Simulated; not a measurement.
def2 core potentials replace the inner electrons of In.

Z-matrix (Å, degrees):
```
N
H 1 1.0339
In 1 2.1523 2 108.01
H 3 1.7369 1 121.24 2 41.57
N 3 2.1523 4 121.24 1 -133.91
H 5 1.0339 3 108.01 4 -41.57
In 5 2.1522 6 108.01 3 132.17
H 7 1.7369 5 121.24 6 41.58
N 7 2.1522 8 121.24 5 -133.91
H 9 1.0339 7 108.01 8 -41.57
In 9 2.1523 10 108.01 7 132.17
H 11 1.7369 9 121.24 10 41.57
In 9 2.3032 10 101.65 7 -113.91
H 13 1.7512 9 103.14 10 -66.96
H 13 1.7512 14 127.32 9 -118.14
N 13 2.2097 14 110.27 15 -138.25
H 16 1.0368 13 102.80 14 72.82
In 16 2.2097 17 102.80 13 120.01
H 18 1.7512 16 110.28 17 -72.82
H 18 1.7512 19 127.32 1 118.14
In 16 2.2097 17 102.79 13 -120.00
H 21 1.7512 16 110.27 17 72.81
H 21 1.7512 22 127.33 5 -118.14
N 3 2.3224 4 100.81 1 113.04
H 24 1.0323 3 105.87 4 54.68
H 24 1.0323 25 103.42 3 111.12
In 24 2.1895 25 109.20 26 116.17
H 27 1.7411 24 116.70 25 -56.21
N 27 2.1895 28 116.69 24 -120.01
H 29 1.0323 27 109.20 28 -56.22
H 29 1.0323 30 103.42 27 -116.18
N 27 2.1895 28 116.69 29 -120.00
H 32 1.0323 27 109.20 28 56.21
H 32 1.0323 33 103.42 27 116.17
```
Charge 0, spin multiplicity 1.

Task: What is the computed vertical ionisation energy (Delta-SCF), total energy and dipole moment (PBE-D3(BJ)/def2-SVP)?

Result: 
| Quantity | Result |
|---|---|
| vertical ionisation energy (Delta-SCF) | 7.51 eV |
| total energy | -46957.56 eV |
| dipole moment | 2.433 e·Å |
